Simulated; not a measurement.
trans-Ti(THF)2F4 (C8H16F4O2Ti). The state is a singlet with charge 0. Geometry PBE-D4/def2-SVP.

```xyz
31

C     0.416    1.732   -2.495
C    -0.242    1.983   -3.851
C    -1.291    0.864   -3.927
C    -0.536   -0.306   -3.312
C    -0.640   -0.026    2.879
C    -0.438   -0.720    4.224
C     1.016   -1.203    4.127
C     1.101   -1.668    2.678
F    -0.926    0.839    0.356
F     1.541   -1.701   -0.003
F     1.629    0.884   -0.210
F    -0.905   -1.521   -0.830
O     0.265    0.295   -2.258
O     0.220   -0.758    1.955
Ti    0.329   -0.370   -0.168
H     1.493    1.976   -2.447
H    -0.102    2.255   -1.665
H    -0.675    3.000   -3.918
H     0.496    1.874   -4.673
H    -2.177    1.114   -3.306
H    -1.639    0.653   -4.957
H    -1.161   -1.082   -2.837
H     0.156   -0.782   -4.042
H    -1.673   -0.062    2.487
H    -0.311    1.033    2.888
H    -0.622   -0.037    5.076
H    -1.127   -1.584    4.324
H     1.719   -0.362    4.305
H     1.263   -2.011    4.842
H     2.101   -1.604    2.216
H     0.717   -2.701    2.543
```

Single mean-field runs in def2-TZVP are fitted with def2-universal-jkfit. Another isomer (singlet) lies 0.43 eV lower at PBE0-D4/def2-TZVP; other spin states weren't run for this one.

Q: Estimate the orbital energies around the gap (eV) with HF/def2-TZVP, PBE-D4/def2-SVP, r2SCAN-D4/def2-TZVP, PBE0-D4/def2-SVP, PBE0-D4/def2-TZVP.

A: 
| orbital | HF/def2-TZVP | PBE-D4/def2-SVP | r2SCAN-D4/def2-TZVP | PBE0-D4/def2-SVP | PBE0-D4/def2-TZVP |
| --- | --- | --- | --- | --- | --- |
| HOMO−9 | -14.86 | -8.26 | -8.88 | -10.06 | -10.15 |
| HOMO−8 | -14.45 | -8.21 | -8.70 | -9.87 | -10.02 |
| HOMO−7 | -13.90 | -8.15 | -8.67 | -9.83 | -9.96 |
| HOMO−6 | -13.78 | -7.89 | -8.63 | -9.77 | -9.90 |
| HOMO−5 | -13.63 | -7.68 | -8.46 | -9.68 | -9.87 |
| HOMO−4 | -13.47 | -7.59 | -8.42 | -9.65 | -9.79 |
| HOMO−3 | -13.32 | -7.57 | -8.31 | -9.47 | -9.60 |
| HOMO−2 | -13.17 | -7.22 | -8.08 | -9.34 | -9.53 |
| HOMO−1 | -12.42 | -6.57 | -7.08 | -8.28 | -8.36 |
| HOMO | -12.31 | -6.47 | -6.98 | -8.17 | -8.25 |
| LUMO | 2.66 | -2.39 | -2.63 | -1.75 | -1.76 |
| LUMO+1 | 2.76 | -2.32 | -2.57 | -1.69 | -1.69 |
| LUMO+2 | 2.88 | -1.98 | -2.22 | -1.33 | -1.34 |
| LUMO+3 | 3.25 | -1.30 | -1.53 | -0.66 | -0.71 |
| LUMO+4 | 3.53 | 0.17 | 0.55 | 0.89 | 0.66 |
| LUMO+5 | 3.68 | 0.73 | 0.62 | 1.47 | 1.01 |

Time and hardware: 5 timed runs behind this (inputs of 31 atoms) took 4.1 to 14 s of wall time each (median 8 s), on one NVIDIA H100 GPU, with 2 threads of AMD EPYC 7R13. For example: r2SCAN-D4/def2-TZVP single point, 6.5 s; PBE0-D4/def2-TZVP single point, 8 s; PBE-D4/def2-SVP single point, 9.5 s; PBE0-D4/def2-SVP single point, 14 s. Launch command: `dft run in.yaml --threads 2 --pin off --events-out ev --progress --plain --max-ram 32768MiB --backend cuda --devices 0, --max-vram 18GiB`. Each time covers all that its run computed. The hosts and some GPUs were shared with other jobs. The program was a development build.
